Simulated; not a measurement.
Reactions of C$_{3}$H$_{10}$B$_{2}$, SMILES `BCBCC`.

Isolated molecules relaxed with PBE0-D4/def2-TZVP; ΔE leaves out vibrations. CCSD(T)/CBS is the MP2 limit (def2-TZVPP, def2-QZVPP) plus CCSD(T) − MP2 in def2-TZVPP, frozen cores. This one scheme is used for every species. Functionals use def2-TZVPP. B3LYP here is the variant with VWN-RPA as its local correlation; programs differ in this. Elements past krypton have def2 core potentials. For In outer-core shells are correlated without core-valence functions, which leaves a few kJ/mol of doubt a bond. Each species was taken in one conformer, which may not be the lowest.

```tsv
reaction	CCSD(T)/CBS(def2) (eV)
`BCBCC` + `[CH3][AlH][OH]` → `B[O][AlH][CH3]` + `CBCC`	?
`BCBCC` + `C[Si](O)(O)O` → `BO[Si](C)(O)O` + `CBCC`	-1.22
`BCBCC` + `OB(Cl)Cl` → `CCOB(Cl)Cl` + `BCB`	0.81
`BCBCC` + `FC(F)(F)O[SiH3]` → `C[SiH2]OC(F)(F)F` + `BCBC`	-0.64
`BCBCC` + `[NH2][InH2]` → `C[CH2][InH][NH2]` + `BCB`	0.29
`BCBCC` + `O[SiH](S)Cl` → `BO[SiH](S)Cl` + `CBCC`	?
`BCBCC` + `[SiH3][CH2][InH2]` → `B[SiH2][CH2][InH2]` + `CBCC`	0.40
`BCBCC` + `CNC=O` → `CN(C)C=O` + `BCBC`	0.09
`BCBCC` + `C#CC` → `BCBCC#C` + `CC`	-0.03
`BCBCC` + `B[SiH2]F` → `BB[SiH2]F` + `CBCC`	?
```

(1) Fill in the missing values. (Best estimate.)

Largest T1 diagnostic: 0.016, for `[NH2][InH2]`.

Results:

(1) Computed: `BCBCC` + `[CH3][AlH][OH]` → `B[O][AlH][CH3]` + `CBCC`: -1.28 eV; `BCBCC` + `O[SiH](S)Cl` → `BO[SiH](S)Cl` + `CBCC`: -1.17 eV; `BCBCC` + `B[SiH2]F` → `BB[SiH2]F` + `CBCC`: +0.03 eV.

Wall-clock times of runs on species here (5 to 15 atoms): PBE0-D4/def2-TZVPP single point (25 runs), 0.65 to 39 s each on 2 to 4 threads, plus one NVIDIA H100 GPU for 2 of the runs; CCSD(T)/def2-QZVPP single point (2 runs), 6 s to 4.8 min each on 2 threads, plus one NVIDIA H100 GPU for one of the runs. They ran on various AMD EPYC, Arm Neoverse and Intel Xeon processors (where recorded). Some hosts and some GPUs were shared, so the times are rough. The program was a development build.
